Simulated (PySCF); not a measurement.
Geometries of 3 isomers of CH8GeOSi, from PySCF, PBE0-D3(BJ)/def2-SVP geometry optimisation, gas phase. One conformer each, no zero-point energy, no frequencies.

Question: Which isomer lies lowest at this level?
A.
```xyz
12
angstrom
C      2.360    0.280    0.272
O      0.966    0.413    0.256
Si    -0.069   -0.827   -0.162
Ge    -2.269    0.061   -0.083
H      2.763    0.023   -0.725
H      2.695   -0.496    0.986
H      2.803    1.239    0.581
H      0.250   -1.331   -1.539
H      0.080   -1.982    0.783
H     -3.285   -1.030   -0.475
H     -2.416    1.235   -1.068
H     -2.616    0.560    1.331
```
B.
```xyz
12
angstrom
C     -1.965    0.497   -0.393
Si    -0.741   -0.913   -0.527
O      0.759   -0.373   -0.994
Ge     2.016    0.671   -0.301
H     -2.054    1.033   -1.351
H     -2.962    0.117   -0.118
H     -1.657    1.222    0.377
H     -1.196   -1.896   -1.554
H     -0.642   -1.612    0.797
H      3.172    0.667   -1.310
H      1.442    2.090   -0.118
H      2.452    0.090    1.058
```
C.
```xyz
12
angstrom
C      2.262    0.386    0.276
O      0.888    0.638    0.204
Ge    -0.233   -0.704   -0.175
Si    -2.394    0.288   -0.142
H      2.675   -0.001   -0.677
H      2.521   -0.340    1.072
H      2.781    1.331    0.504
H      0.155   -1.289   -1.555
H     -0.051   -1.810    0.893
H     -3.413   -0.738   -0.524
H     -2.448    1.417   -1.117
H     -2.701    0.794    1.229
```

Answer: B. That is `C[SiH2][O][GeH3]`, 24.7 kcal/mol below the next.

| SMILES | atoms numbered as above | E (Eh) | relative (kcal/mol) | relative (kJ/mol) | dipole (D) |
| --- | --- | --- | --- | --- | --- |
| C[SiH2][O][GeH3] | [CH3:1][SiH2:2][O:3][GeH3:4] | -2483.73831 | 0.0 | 0.0 | 1.38 |
| CO[SiH2][GeH3] | [CH3:1][O:2][SiH2:3][GeH3:4] | -2483.69893 | 24.7 | 103.4 | 1.20 |
| C[O][GeH2][SiH3] | [CH3:1][O:2][GeH2:3][SiH3:4] | -2483.67870 | 37.4 | 156.5 | 0.98 |

As drawn, the lowest has an Si–O bond and an Si–C bond, which the highest lacks.

Cost: 3 timed runs behind this (PBE0-D3(BJ)/def2-SVP geometry optimisation; inputs of 12 atoms) needed 95 s to 3.1 min of wall time each, on one thread of AMD EPYC (where recorded). Some hosts were shared, so the times are rough.
